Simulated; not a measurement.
Values are calculated unless marked as measured or tabulated.
Species: Pa88+. Configuration: [He] 2s1. Code: a radial shooting solver on a logarithmic mesh with Libxc functionals. Model: scalar-relativistic Kohn-Sham, PBE, spin-unpolarised, spherical densities, point nucleus; without spin polarisation the odd electron is poorly described.

Normalised radial functions P(r) = r R(r), r in bohr:

r,1s,2s,2p
0.001585,3.9840,1.5717,0.0847
0.001759,4.2387,1.6653,0.1000
0.001952,4.5018,1.7603,0.1180
0.002165,4.7721,1.8558,0.1392
0.002422,5.0692,1.9580,0.1662
0.002688,5.3486,2.0507,0.1958
0.002982,5.6284,2.1395,0.2306
0.003309,5.9056,2.2224,0.2713
0.003672,6.1765,2.2969,0.3188
0.004107,6.4559,2.3646,0.3789
0.004557,6.6988,2.4122,0.4442
0.005056,6.9198,2.4415,0.5199
0.00561,7.1129,2.4483,0.6074
0.006225,7.2713,2.4281,0.7081
0.006963,7.3951,2.3707,0.8331
0.007726,7.4592,2.2790,0.9660
0.008573,7.4672,2.1451,1.1165
0.009513,7.4128,1.9643,1.2857
0.01056,7.2908,1.7323,1.4746
0.01181,7.0792,1.4213,1.7002
0.0131,6.8064,1.0736,1.9300
0.01454,6.4609,0.6691,2.1778
0.01613,6.0465,0.2103,2.4412
0.0179,5.5704,-0.2973,2.7161
0.01986,5.0428,-0.8447,2.9968
0.02221,4.4331,-1.4637,3.2969
0.02465,3.8458,-2.0474,3.5635
0.02735,3.2570,-2.6179,3.8067
0.03035,2.6858,-3.1507,4.0137
0.03367,2.1502,-3.6192,4.1708
0.03766,1.6310,-4.0215,4.2688
0.04179,1.2148,-4.2745,4.2805
0.04637,0.8686,-4.3918,4.2063
0.05145,0.5937,-4.3626,4.0416
0.05709,0.3859,-4.1868,3.7874
0.06386,0.2280,-3.8475,3.4233
0.07085,0.1311,-3.4187,3.0179
0.07862,0.0704,-2.9158,2.5704
0.08724,0.0350,-2.3790,2.1070
0.0968,0.0160,-1.8497,1.6552
0.1083,0.0062,-1.3296,1.2105
0.1201,0.0023,-0.9212,0.8570
0.1333,0.0008,-0.5986,0.5722
0.1479,0.0002,-0.3624,0.3579
0.1641,0.0001,-0.2030,0.2082
0.1821,0.0000,-0.1043,0.1118
0.2037,0.0000,-0.0458,0.0518
0.226,0.0000,-0.0191,0.0229
0.2508,0.0000,-0.0071,0.0090
0.2783,0.0000,-0.0023,0.0032
0.3088,0.0000,-0.0006,0.0010
0.3454,0.0000,-0.0001,0.0002
0.3832,0.0000,0.0000,0.0000
0.4252,0.0000,0.0000,0.0000

1s: eigenvalue -125744 eV, 0 radial nodes, <r> = 0.0138 bohr, 90 % of the charge inside 0.0255 bohr. 2s: eigenvalue -31881 eV, 1 radial node at r = 0.0169 bohr, <r> = 0.0560 bohr, 90 % of the charge inside 0.0871 bohr. 2p (empty): eigenvalue -28546 eV, 0 radial nodes, <r> = 0.0514 bohr, 90 % of the charge inside 0.0834 bohr.

Time and hardware: the calculation behind this took 0.03 s on one thread (processor not recorded).
